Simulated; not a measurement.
Reactions of C2H6BFOSi, SMILES `BO[SiH](F)C=C`.

Program: an electronic-structure code. Geometries: PBE0-D4/def2-TZVP. ΔE: electronic, gas phase. CCSD(T)/CBS is the MP2 limit (def2-TZVPP, def2-QZVPP) plus CCSD(T) − MP2 in def2-TZVPP, frozen cores. This one scheme is used for every species, atoms too. Functionals use def2-TZVPP. No spin–orbit coupling; open shells (•) take unrestricted orbitals. Spin–orbit coupling would lower the free atoms: a little for B, C, F, O, Si. For Br outer-core shells are correlated without core-valence functions, so the limit isn't a true one: a few kJ/mol of doubt a bond, and 10 to 20 or more in all where bonds break to atoms. Scalar relativity is left out up to krypton. Each species was taken in one conformer, which may not be the lowest.

| reaction | HF/CBS(def2) (kJ/mol) | B2PLYP (kJ/mol) |
| --- | --- | --- |
| `BO[SiH](F)C=C` + `S[SiH2]Cl` → `C=C[SiH](F)S[SiH2]Cl` + `BO` | 65 | 39 |
| `BO[SiH](F)C=C` + H₂ → `C=C` + `BO[SiH2]F` | -31 | -13 |
| `BO[SiH](F)C=C` + H–F → `C=C[SiH](F)F` + `BO` | -53 | -53 |
| `BO[SiH](F)C=C` + CH₄ → `BO[SiH](C)F` + `C=C` | 3 | 5 |
| `BO[SiH](F)C=C` + `O[SiH3]` → `C=C[SiH](F)O[SiH3]` + `BO` | -27 | -27 |
| `BO[SiH](F)C=C` → B• + 2 C• + F• + 6 H• + O• + Si• | 3766 | 4898 |
| `BO[SiH](F)C=C` + `CN[SiH2]Cl` → `C=CN(C)[SiH2]Cl` + `BO[SiH2]F` | 45 | 35 |
| `BO[SiH](F)C=C` + HBr → `C=C[SiH](F)Br` + `BO` | 18 | 5 |
| `BO[SiH](F)C=C` → `C[Si]1(F)CBO1` | -67 | -102 |
| `BO[SiH](F)C=C` → `BOC=C` + `F[SiH]` | 381 | 371 |

(1) Give the CCSD(T)/CBS values in the same order. (Estimate.)

Largest T1 diagnostic: 0.015, for `F[SiH]`.

Results:

(1) The calculation gave: 30, -7, -45, 4, -27, 4937, 38, 3, -109, 383 kJ/mol.

Wall-clock times of runs on species here (2 to 14 atoms): PBE0-D4/def2-TZVPP single point (20 runs), 0.05 to 9 s each on 2 to 4 threads, plus one NVIDIA H100 GPU for 2 of the runs; PBE0-D4/def2-TZVP vibrational analysis (16 runs), 0.15 s to 3.5 min each on 2 to 4 threads, plus one NVIDIA H100 GPU for 3 of the runs. They ran on various AMD EPYC and Arm Neoverse processors (where recorded). Some hosts and some GPUs were shared, so the times are rough. The program was a development build.
